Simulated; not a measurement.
Species: Cs III. Configuration: [Kr] 4d9 5s2 5p5 6p1 (not the ground configuration).

Method: scalar-relativistic Kohn-Sham, PBEsol, spin-unpolarised, spherical densities, finite nucleus; Fermi nuclear charge, rms radius 4.8041 fm; computed with a radial shooting solver on a logarithmic mesh with Libxc functionals.

Energy parts (hartree):
part                       energy
total                  -7779.2673
kinetic                 8195.4927
electron-nucleus      -18768.7428
Hartree                 2981.4859
exchange-correlation    -187.5031

Orbitals (lengths in bohr, moments of r in powers of bohr; <r^-3> diverges for s and p1/2):
orbital  occ.  eigenvalue (hartree)   <1/r>  <r^-3>      <r^4>      <r^2>
1s          2             -1316.154   59.37       -  2.248e-06  0.0009257
2s          2             -207.5628   13.64       -  0.0003782    0.01484
2p          6             -186.3666   13.00    6583  0.0002745    0.01178
3s          2             -44.13617   4.915       -    0.01585     0.1022
3p          6             -37.31461   4.668    1283    0.01659     0.1023
3d         10             -27.29716   4.424   176.7    0.01414    0.08833
4s          2              -9.25803   2.030       -     0.4233     0.5389
4p          6              -7.06086   1.871   267.8     0.5619     0.6120
4d          9              -3.85305   1.612   29.64      1.002     0.7823
5s          2              -1.84650  0.8070       -      13.03      2.998
5p          5              -1.29303  0.6971   40.91      23.17      3.944
5d          0              -0.59860  0.4903   2.843      102.1      7.940
6s          0              -0.53374  0.3322       -      380.0      16.45
6p          1              -0.40691  0.2792   6.824      722.2      22.77

The highest occupied level is 6p at -11.073 eV. The configuration is held as typed, so some empty levels lie below it. The electron density at the nucleus is 3.061e+05 e/bohr^3 (large components only). The density falls to 0.001 e/bohr^3 at r = 4.83 bohr. Summed over all electrons, <r^2> = 62.08 bohr^2, which gives a Langevin (diamagnetic) susceptibility term of -49.2 x 10^-6 cm^3/mol.

Time and hardware: the calculation behind this took 0.17 s of wall time on one thread (processor not recorded).
